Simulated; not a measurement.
V(OiPr)(OMe)3 (C₆H₁₆O₄V), relaxed as a doublet with UKS PBE-D4/def2-SVP, starting from the GFN2-xTB geometry. Force threshold 0.03 eV/Å.

Start:

```tsv
atom	x (Å)	y (Å)	z (Å)
C1	0.146	2.038	-0.994
C2	1.431	1.936	-1.830
C3	0.341	2.976	0.206
C4	-0.391	-1.261	3.271
C5	1.627	-1.959	-0.468
C6	-2.573	-1.823	-1.003
O7	-0.214	0.799	-0.537
O8	-0.383	-0.845	1.972
O9	0.247	-1.849	-0.424
O10	-2.201	-0.932	-0.011
V11	-0.538	-0.457	0.415
H12	-0.669	2.427	-1.633
H13	2.244	1.573	-1.202
H14	1.697	2.908	-2.237
H15	1.278	1.234	-2.648
H16	-0.586	3.025	0.778
H17	1.130	2.576	0.846
H18	0.614	3.976	-0.123
H19	-1.429	-1.373	3.619
H20	0.124	-0.538	3.923
H21	0.112	-2.236	3.356
H22	2.068	-1.158	-1.084
H23	1.890	-2.926	-0.921
H24	2.069	-1.920	0.543
H25	-2.535	-1.336	-1.991
H26	-3.601	-2.164	-0.814
H27	-1.898	-2.692	-1.011
```

| step | energy (eV) | largest force component (eV/Å) | SCF passes |
| --- | --- | --- | --- |
| 1 | -40324.4954 | 5.122 | 37 |
| 2 | -40325.4308 | 2.487 | 29 |
| 3 | -40325.6725 | 0.614 | 30 |
| 4 | -40325.7635 | 0.284 | 32 |
| 5 | -40325.8311 | 0.257 | 34 |
| 6 | -40325.8831 | 0.507 | 33 |
| 7 | -40325.9233 | 0.517 | 28 |
| 8 | -40325.9526 | 0.519 | 27 |
| 9 | -40325.9730 | 0.160 | 29 |
| 10 (rejected) | -40325.9687 | 0.266 | 31 |
| 11 | -40325.9869 | 0.083 | 27 |
| 13 | -40325.9914 | 0.046 | 24 |
| 15 | -40325.9937 | 0.044 | 27 |
| 17 | -40325.9962 | 0.110 | 27 |
| 19 | -40326.0024 | 0.099 | 27 |
| 21 | -40326.0069 | 0.120 | 26 |
| 23 | -40326.0171 | 0.132 | 27 |
| 25 | -40326.0249 | 0.052 | 25 |
| 27 | -40326.0276 | 0.116 | 26 |
| 29 | -40326.0320 | 0.114 | 26 |
| 31 | -40326.0370 | 0.049 | 24 |
| 33 | -40326.0408 | 0.055 | 24 |
| 35 | -40326.0421 | 0.015 | 24 |
| 36 | -40326.0423 | 0.010 | 25 |

Force components are those of the run's own axes.

End:

```xyz
27

C     0.338    1.847   -1.250
C     1.738    2.177   -0.729
C    -0.768    2.529   -0.439
C     0.278   -0.726    2.884
C     1.730   -2.558   -0.734
C    -2.927   -1.436   -0.475
O     0.157    0.430   -1.270
O     0.546   -0.182    1.611
O     0.416   -2.290   -0.298
O    -2.002   -0.719    0.308
V    -0.232   -0.671    0.078
H     0.257    2.179   -2.312
H     1.842    1.830    0.320
H     1.930    3.268   -0.762
H     2.509    1.669   -1.343
H    -1.768    2.232   -0.811
H    -0.695    2.241    0.631
H    -0.682    3.632   -0.505
H    -0.816   -0.761    3.096
H     0.765   -0.100    3.664
H     0.680   -1.763    2.974
H     2.020   -1.906   -1.591
H     1.802   -3.618   -1.063
H     2.470   -2.402    0.085
H    -3.271   -0.828   -1.344
H    -3.820   -1.687    0.139
H    -2.498   -2.389   -0.864
```

By distances, no bond broke or formed. The bond that changes most is O8–V11, from 1.61 to 1.79 Å (atoms count from 1).

The force fell under the threshold at step 12, but the optimiser went on and released 0.052 eV more. No frequencies were taken in this run, so the end may be a saddle point.

Run time 93 s (2 threads of AMD EPYC 7R13 on a shared host and a share (18 GiB) of an NVIDIA H100 80GB HBM3), peak host memory 0.95 GiB.
